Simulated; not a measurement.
Reactions of chlorotrimethylsilane.

Calculated with an electronic-structure code (gas phase, PBE0-D4/def2-TZVP geometries, no zero-point term in ΔE). CBS: MP2 limit from def2 TZ/QZ plus the TZ coupled-cluster correction, frozen cores. This one scheme is used for every species. DFT in def2-TZVPP. Elements past krypton have def2 core potentials. For Mg, Y outer-core shells are correlated without core-valence functions, which leaves a few kJ/mol of doubt a bond. Each species was taken in one conformer, which may not be the lowest.

| reaction | HF/CBS(def2) (kJ/mol) | B2PLYP (kJ/mol) | MP2/CBS(def2) (kJ/mol) | CCSD/CBS(def2) (kJ/mol) |
| --- | --- | --- | --- | --- |
| `C[Si](C)(C)Cl` + `[OH][Mg][SH]` → `C[Si](C)(S)Cl` + `[CH3][Mg][OH]` | 104 | 83 | 79 | 84 |
| `C[Si](C)(C)Cl` + `NCSP` → `C[Si](C)(P)Cl` + `CSCN` | 48 | 46 | 46 | 44 |
| `C[Si](C)(C)Cl` + `[F][AlH][F]` → `C[Si](C)(C)[Al]([F])[F]` + HCl | 135 | 118 | 128 | 118 |
| `C[Si](C)(C)Cl` + `[F][Y]([Cl])[Cl]` → `C[Si](C)(Cl)Cl` + `[CH3][Y]([F])[Cl]` | 166 | 151 | 149 | 151 |
| `C[Si](C)(C)Cl` + `CN(C)c1ccc(C#N)cc1` → `C[Si](C)(Cl)C#N` + `Cc1ccc(N(C)C)cc1` | 6 | 10 | 4 | 4 |
| `C[Si](C)(C)Cl` + `O[SiH2]B(O)F` → `C[Si](C)(O)Cl` + `CB(F)[SiH2]O` | 35 | 40 | 41 | 39 |
| `C[Si](C)(C)Cl` + H₂S → `C[Si](C)(S)Cl` + CH₄ | -61 | -66 | -71 | -63 |
| `C[Si](C)(C)Cl` + `Oc1ccc(O)cc1` → `C[Si](C)(O)Cl` + `Cc1ccc(O)cc1` | -147 | -137 | -144 | -140 |
| `C[Si](C)(C)Cl` + `[SiH3]S[SiH2]S` → `C[Si](C)(S)Cl` + `C[SiH2]S[SiH3]` | -7 | -5 | -3 | -3 |

(1) Give the CCSD(T)/CBS values in the same order. (Best estimate.)

Largest T1 diagnostic: 0.013, for `O[SiH2]B(O)F`.

## Answers

(1) The program gave: 81, 44, 116, 150, 5, 40, -65, -138, -3 kJ/mol.

Wall-clock times of runs on species here (2 to 23 atoms): PBE0-D4/def2-TZVPP single point (25 runs), 0.2 to 18 s each on 2 to 4 threads, plus one NVIDIA H100 GPU for 5 of the runs; PBE0-D4/def2-TZVP vibrational analysis (21 runs), 1.5 s to 4.7 min each on 2 to 4 threads, plus one NVIDIA H100 GPU for 3 of the runs. They ran on various AMD EPYC, Arm Neoverse and Intel Xeon processors (where recorded). Some hosts and some GPUs were shared, and the program was a development build.
